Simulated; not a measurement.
`F[SiH2][SiH](F)F` + H₂S → `F[SiH](F)S` + `F[SiH3]` at 600 K and 1 bar (cleavage of the Si–Si bond).

Computed with an electronic-structure code on PBE0-D4/def2-TZVP structures; ΔE is electronic, products minus reactants. CBS: MP2 limit from def2 TZ/QZ plus the TZ coupled-cluster correction, frozen cores. This one scheme is used for every species. Each species was taken in one conformer, which may not be the lowest.

```
           species  CCSD(T)/CBS energy (Eh)  H − E (kJ/mol)  S (J/(mol·K))
`F[SiH2][SiH](F)F`               -879.52477           150.1          439.9
               H₂S               -398.97279            60.8          230.9
      `F[SiH](F)S`               -887.80771           109.3          379.0
         `F[SiH3]`               -390.72345           101.0          280.0
```

H − E and S are ideal-gas, rigid-rotor, harmonic terms from PBE0-D4/def2-TZVP, for one conformer and one mirror image of each species. 1 Eh = 2625.50 kJ/mol, R = 8.31446 J/(mol·K).

Problem. By hand: ΔE, ΔH, ΔS and ΔG.

Solution. ΔE = (-887.80771) + (-390.72345) − (-879.52477) − (-398.97279) = -0.03360 Eh = -88.2 kJ/mol. Δ(H − E) = 109.3 + 101.0 − 150.1 − 60.8 = -0.6, so ΔH = -88.8 kJ/mol. ΔS = 379.0 + 280.0 − 439.9 − 230.9 = -11.8 J/(mol·K). ΔG = -88.8 − 600 × (-11.8)/1000 = -81.7 kJ/mol.

Problem. By hand: the equilibrium constant, and the temperature at which ΔG would vanish if ΔH and ΔS stayed fixed.

Solution. log₁₀ K = −ΔG/(RT ln 10) = 7.1. ΔG = 0 at ΔH/ΔS = 7525 K, far beyond where these terms or the molecules hold.

The number of gas molecules stays the same, so ΔS is small and ΔH decides. A doubt of 5 kJ/mol in ΔE shifts log₁₀ K by 0.4 here. Other conformers and mirror images would add mixing entropy, several J/(mol·K) or more a flexible species. Modes under 60 cm⁻¹, often nearly free rotors, make the harmonic entropy too high. These are equilibria of isolated gas molecules and say nothing of rates. Largest T1 diagnostic: 0.012 (customary marks: 0.02 for closed shells, 0.045 for open ones).

Wall-clock times of runs on species here (3 to 8 atoms): PBE0-D4/def2-TZVP relaxation (4 runs), 0.6 to 19 s each; PBE0-D4/def2-TZVP vibrational analysis (4 runs), 2.9 to 78 s each. They ran on 2 to 4 threads of AMD EPYC 7B13 (where recorded). Some hosts were shared, so the times are rough. The program was a development build.
